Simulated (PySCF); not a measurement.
**Po⁺ (polonium, charge +1) across methods**

[Xe] 4f14 5d10 6s2 6p3, high-spin 4S determinant. Computed with PySCF 2.14 in aug-cc-pVTZ-PP with one added diffuse shell each of d, f type with ECP60MDF (6s5p5d3f, 67 functions), with a scalar-relativistic core potential.

| method | E (hartree) | mean ε 6s α (eV) | mean ε 6s β (eV) | mean ε 6p α (eV) | Σ⟨r²⟩ (bohr²) | ⟨S²⟩ |
| --- | --- | --- | --- | --- | --- | --- |
| PBE0 | -237.4917 | -27.666 | -24.713 | -15.010 | 55.36 | 3.752 |
| wB97M-V | -237.4279 | -30.300 | -26.967 | -17.136 | 55.51 | 3.752 |
| B97-3 | -237.5269 | -27.678 | -24.734 | -14.902 | 55.28 | 3.752 |
| PBE | -237.5058 | -25.592 | -23.719 | -13.804 | 55.49 | 3.751 |
| PW91 | -237.5944 | -25.656 | -23.804 | -13.857 | 55.48 | 3.751 |
| r2SCAN | -237.5974 | -26.381 | -23.688 | -14.252 | 55.24 | 3.753 |
| UHF | -236.45913 | -32.846 | -26.352 | -17.905 | 55.86 | 3.755 |
| BHandHLYP | -237.3821 | -29.392 | -25.755 | -15.893 | 55.48 | 3.751 |

Estimate the same row for LDA.

E (hartree) = -237.1697; mean ε 6s α (eV) = -25.816; mean ε 6s β (eV) = -24.238; mean ε 6p α (eV) = -13.901; Σ⟨r²⟩ (bohr²) = 55.52; ⟨S²⟩ = 3.751.

Energies and moments cover only the electrons outside the core potential. Spin-orbit coupling, which splits the p, d and f shells strongly at this Z, is absent. Spin-orbit coupling is strong in this species (close to jj coupling), so the high-spin LS determinant is a model state, not a physical level.
